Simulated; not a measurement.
Values are calculated unless marked as measured or tabulated.
Bh0.125+, 106.875 electrons, occupied as [Ar] 3d10 4s1.875 4p6 4d10 4f14 5s2 5p6 5d10 5f14 6s2 6p6 6d5 7s2 (fractional occupations, a model configuration).

Code: a radial shooting solver on a logarithmic mesh with Libxc functionals. Model: Dirac Kohn-Sham, PBE, spin-unpolarised, spherical densities, finite nucleus; open shells are shared between the two j in proportion to 2j + 1; Fermi nuclear charge, rms radius 5.97 fm (estimated from 0.836 A^(1/3) + 0.57 fm).

Energy parts (eV):
part                       energy
total                 -1136927.71
kinetic                1546734.55
electron-nucleus      -3077852.47
Hartree                 411612.35
exchange-correlation    -17422.14

Orbitals (lengths in bohr, moments of r in powers of bohr; r(90%) holds 90 % of the orbital's charge):
orbital,occ.,eigenvalue (eV),r(90%)
1s1/2,2,-169256.7,0.0202
2s1/2,2,-33641.21,0.0706
2p1/2,2,-32701.32,0.0600
2p3/2,4,-24310.48,0.0767
3s1/2,2,-8893.696,0.172
3p1/2,2,-8441.670,0.164
3p3/2,4,-6434.301,0.195
3d3/2,4,-5725.439,0.173
3d5/2,6,-5363.066,0.181
4s1/2,1.875,-2470.375,0.356
4p1/2,2,-2253.126,0.355
4p3/2,4,-1691.545,0.412
4d3/2,4,-1351.767,0.410
4d5/2,6,-1256.751,0.426
4f5/2,6,-809.7329,0.411
4f7/2,8,-782.3257,0.418
5s1/2,2,-606.6600,0.700
5p1/2,2,-512.3997,0.720
5p3/2,4,-357.8349,0.838
5d3/2,4,-220.2188,0.916
5d5/2,6,-197.7980,0.955
5f5/2,6,-40.0185,1.26
5f7/2,8,-35.8932,1.29
6s1/2,2,-98.3600,1.49
6p1/2,2,-67.1737,1.64
6p3/2,4,-39.3454,2.02
6d3/2,2,-6.6154,3.21
6d5/2,3,-4.9187,3.56
7s1/2,2,-8.2318,4.19

The highest occupied level is 6d5/2 at -4.919 eV. The electron density at the nucleus is 2.243e+07 e/bohr^3. The density falls to 0.001 e/bohr^3 at r = 4.67 bohr.

Cost: the run behind this needed 0.28 s on one thread (processor not recorded).
